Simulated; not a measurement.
Cost and result up the ladder for InMe2(NH2) (C2H8InN) (12 atoms). The state is a singlet with charge 0. Geometry: PBE0-D4/def2-SVP.

```tsv
atom	x (Å)	y (Å)	z (Å)
C1	-1.4658	-1.4590	-0.4921
C2	0.8300	1.6753	-1.0120
In3	0.0331	-0.0113	0.0782
N4	0.8168	-0.2784	1.9293
H5	-1.7400	-2.0900	0.3652
H6	-1.0774	-2.1046	-1.2943
H7	-2.3688	-0.9560	-0.8684
H8	1.7086	2.0886	-0.4965
H9	0.0661	2.4637	-1.0919
H10	1.1200	1.3789	-2.0308
H11	0.5433	-1.0135	2.5710
H12	1.5340	0.3063	2.3423
```

The program on 2 threads of Arm Neoverse V2 on a shared host. Times are rough, and most runs start from the orbitals of an earlier one. ωB97X-V/def2-TZVP serves as the yardstick here, not as an exact answer. Differences are given only for rows in sets of like size (and for xTB, whose basis is part of the method), since another set adds its own error. Binding counts from free atoms at the same level (C triplet, In doublet, N quartet, H doublet; other spins of the atoms weren't run), without zero-point energy or a counterpoise term.

In the def2 sets In takes a core potential, while STO-3G treats all electrons; there is no spin–orbit coupling. LC-ωPBE has ω = 0.4 bohr⁻¹. HSE06 is defined as in plane-wave codes, on full-range PBE exchange. Correlated methods freeze 7 core orbitals; core or outer-core shells of In are correlated, in sets that lack core-valence functions. The rows differ in basis, and correlated rows in double-zeta sets carry the largest basis error.

Correlated methods converge slowly with the basis, most of all in double-zeta sets.

```
                         level  functions  binding energy per atom (eV)  difference from ωB97X-V/def2-TZVP (eV)
                 MP2/def2-TZVP        191                          3.36                                   -0.13
               PBE-D4/def2-SVP        108                          3.51                                       –
           r2SCAN-D4/def2-TZVP        191                          3.46                                   -0.02
             LC-ωPBE/def2-TZVP        191                          3.47                                   -0.02
             PBE0-D4/def2-TZVP        191                          3.47                                   -0.02
            HSE06-D4/def2-TZVP        191                          3.47                                   -0.02
             ωB97X-V/def2-TZVP        191                          3.49                                    0.00
              PBE0-D4/def2-SVP        108                          3.46                                       –
                     HF/STO-3G         50                          3.38                                       –
              CCSD(T)/def2-SVP        108                          3.28                                       –
PBE-D4/def2-TZVP (with forces)        191                          3.52                                    0.03
```

(1) Estimate how long each takes.

## Answers

(1) HF/STO-3G 0.4 s; PBE-D4/def2-SVP 1.5 s; PBE0-D4/def2-SVP 2 s; PBE-D4/def2-TZVP (with forces) 3.4 s; LC-ωPBE/def2-TZVP 3.5 s; MP2/def2-TZVP 3.5 s; PBE0-D4/def2-TZVP 4.1 s; HSE06-D4/def2-TZVP 4.2 s; r2SCAN-D4/def2-TZVP 5.5 s; ωB97X-V/def2-TZVP 12 s; CCSD(T)/def2-SVP 14 s. On shared hardware such times vary by a factor of up to 3.
